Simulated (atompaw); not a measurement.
# Plane-wave convergence, PAW (atompaw) potential for Hf

```
Element                 : Hf
Generator               : atompaw 4.2.0.5
Type                    : PAW
Functional              : PBE
Relativity              : scalar-relativistic
Frozen core             : [Xe] 4f14
Valence charge          : 4
Reference configuration : 5d2 6s2 6p0
Partial waves           : 6s (bound): rc 3.00 bohr; 6s channel at 0.95 Ry: rc 2.65 bohr; 6p (bound, empty): rc 3.00 bohr; 6p channel at 1.25 Ry: rc 3.00 bohr; 5d (bound): rc 3.00 bohr; 5d channel at 2 Ry: rc 3.00 bohr
Local potential         : troulliermartins scheme with l = 3 at 0 Ry, radius 2.95 bohr
Core correction         : smooth core density matched at 1.95 bohr
Augmentation charge     : besselshape compensation charge, radius 2.95 bohr; PAW radius 3.00 bohr; waves and projectors: custom polynom2 7 10 vanderbiltortho
```

The pseudo-atom Hamiltonian at the reference potential is diagonalised in spherical Bessel functions j_l(qr) that vanish at 20 bohr, with q² up to the cutoff. All-electron valence levels (Ry): 6s -0.3755, 6p -0.1026, 5d -0.1976.

Q: How do the lowest levels (Ry) of each channel move with the cutoff, and are there ghosts?

A:

```
cutoff (Ry)     s #1     s #2     p #1     d #1    f #1  Σ f·Δε (mRy)
          8  -0.3752  -0.0025  -0.1024  -0.1788  0.1026          38.1
         10  -0.3754  -0.0025  -0.1025  -0.1898  0.1026          15.9
         15  -0.3754  -0.0025  -0.1026  -0.1948  0.1026           5.7
         18  -0.3755  -0.0025  -0.1026  -0.1957  0.1026           4.0
         25  -0.3755  -0.0025  -0.1026  -0.1970  0.1026           1.3
         30  -0.3755  -0.0025  -0.1026  -0.1971  0.1026           1.1
         40  -0.3755  -0.0025  -0.1026  -0.1974  0.1026           0.4
         45  -0.3755  -0.0025  -0.1026  -0.1975  0.1026           0.3
        400  -0.3755  -0.0025  -0.1026  -0.1976  0.1026           0.0
```

Result: no extra level below or beside the all-electron valence levels (s, p, d, f tested); 10 mRy is reached at 12 Ry and 1 mRy at 35 Ry.

The atompaw run behind this took 31 s (wall time) on one thread (processor not recorded).
